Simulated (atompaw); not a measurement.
Cutoff test, Ge, PAW (atompaw)

```json
{
  "Element": "germanium",
  "Generator": "atompaw 4.2.0.5",
  "Type": "PAW",
  "Functional": "LDA (PW92)",
  "Relativity": "scalar-relativistic",
  "Frozen core": "[Ar] 3d10",
  "Valence charge": "4",
  "Reference configuration": "4s2 4p2",
  "Partial waves": "4s (bound): rc 1.65 bohr; 4s channel at 1.2 Ry: rc 1.65 bohr; 4p (bound): rc 2.60 bohr; 4p channel at 4.5 Ry: rc 2.60 bohr; 4d channel at 0.25 Ry: rc 2.60 bohr",
  "Local potential": "bessel scheme, radius 2.55 bohr",
  "Core correction": "smooth core density matched at 1.45 bohr",
  "Augmentation charge": "besselshape compensation charge, radius 2.20 bohr; PAW radius 2.60 bohr; waves and projectors: custom polynom2 7 10 vanderbiltortho"
}
```

The pseudo-atom Hamiltonian at the reference potential is diagonalised in spherical Bessel functions j_l(qr) that vanish at 20 bohr, with q² up to the cutoff. All-electron valence levels (Ry): 4s -0.8780, 4p -0.2974.

Problem. How do the lowest levels (Ry) of each channel move with the cutoff, and are there ghosts?

Solution.

```
cutoff (Ry)     s #1     s #2     p #1    p #2    d #1    f #1    f #2  Σ f·Δε (mRy)
          8  -0.8383  -0.0293  -0.2852  0.0279  0.0565  0.1097  0.2344         103.9
         10  -0.8557  -0.0306  -0.2925  0.0272  0.0565  0.1097  0.2344          54.4
         12  -0.8676  -0.0315  -0.2950  0.0270  0.0565  0.1097  0.2344          25.6
         15  -0.8741  -0.0320  -0.2953  0.0270  0.0565  0.1097  0.2344          12.1
         18  -0.8775  -0.0323  -0.2958  0.0269  0.0565  0.1097  0.2344           4.2
         21  -0.8779  -0.0323  -0.2966  0.0268  0.0565  0.1097  0.2344           1.8
         25  -0.8780  -0.0323  -0.2970  0.0268  0.0565  0.1097  0.2344           0.8
         30  -0.8780  -0.0323  -0.2971  0.0268  0.0565  0.1097  0.2344           0.7
         35  -0.8780  -0.0323  -0.2973  0.0268  0.0565  0.1097  0.2344           0.3
        400  -0.8780  -0.0323  -0.2974  0.0267  0.0565  0.1097  0.2344           0.0
```

Result: no extra level below or beside the all-electron valence levels (s, p, d, f tested); 10 mRy is reached at 18 Ry and 1 mRy at 25 Ry.

Timing: the atompaw run behind this took 11 s of wall time on one thread (processor not recorded).
